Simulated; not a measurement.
Co3+, configuration [Ne] 3s2 3p5 3d7 (not the ground configuration). Method: scalar-relativistic Kohn-Sham, BP86, spin-polarised, spherical densities, finite nucleus; open shells are filled with parallel spins first; Fermi nuclear charge, rms radius 3.7875 fm; computed with a radial shooting solver on a logarithmic mesh with Libxc functionals.

Local quantities along the radius. ELF = 1/(1 + alpha^2) is the electron localisation function; alpha = (tau - tau_W)/tau_unif compares the Pauli kinetic energy density with that of the uniform gas (summed over spins). tau is taken from the large components.

| r (bohr) | ELF | alpha |
|---|---|---|
| 0.004309 | 1.000 | 0.01793 |
| 0.005477 | 1.000 | 0.01932 |
| 0.006963 | 1.000 | 0.02141 |
| 0.008852 | 0.999 | 0.02451 |
| 0.01125 | 0.999 | 0.02923 |
| 0.01431 | 0.999 | 0.03668 |
| 0.01819 | 0.998 | 0.04904 |
| 0.02312 | 0.995 | 0.07092 |
| 0.02939 | 0.987 | 0.1129 |
| 0.03736 | 0.961 | 0.2004 |
| 0.0475 | 0.865 | 0.3957 |
| 0.06038 | 0.601 | 0.8147 |
| 0.07676 | 0.329 | 1.429 |
| 0.0968 | 0.290 | 1.565 |
| 0.1231 | 0.483 | 1.034 |
| 0.1564 | 0.729 | 0.6097 |
| 0.1989 | 0.819 | 0.4703 |
| 0.2528 | 0.738 | 0.5962 |
| 0.3214 | 0.372 | 1.299 |
| 0.4086 | 0.196 | 2.023 |
| 0.5194 | 0.453 | 1.098 |
| 0.6603 | 0.724 | 0.6169 |
| 0.8394 | 0.753 | 0.5721 |
| 1.067 | 0.632 | 0.7631 |
| 1.356 | 0.370 | 1.305 |
| 1.724 | 0.128 | 2.608 |
| 2.192 | 0.029 | 5.824 |
| 2.787 | 0.004 | 15.65 |
| 3.543 | 0.000 | 57.69 |

On this mesh the ELF has minima near r = 0.086, 0.41 bohr, which separate the shells, and maxima near 0.20 (0.82), 0.74 (0.76).

Timing: the run behind this needed 0.15 s on one thread (processor not recorded).
